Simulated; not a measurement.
Values are calculated unless marked as measured or tabulated.
Species: Ra54+. Configuration: [Ar] 3d10 4s2 4p4. Code: a radial shooting solver on a logarithmic mesh with Libxc functionals. Model: Dirac Kohn-Sham, relativistic LDA (MacDonald-Vosko exchange, VWN5 correlation), spin-unpolarised, spherical densities, finite nucleus; open shells fill j = l - 1/2 first; Fermi nuclear charge, rms radius 5.7211 fm.

Spin-orbit splittings of the eigenvalues, e(l+1/2) - e(l-1/2), with zeta = 2 splitting/(2l+1) and mean radii in bohr:

shell	occ.	splitting (eV)	zeta (eV)	<r> j=l-1/2	<r> j=l+1/2
2p	6	3036	2024	0.04937	0.05896
3p	6	718.6	479.1	0.1461	0.1624
3d	10	152.2	60.87	0.1399	0.1447
4p	4	244.2	162.8	0.3043	0.3276
4d	0	51.98	20.79	0.3130	0.3194

Run time: the calculation behind this took 0.13 s (wall time) on one thread (processor not recorded).
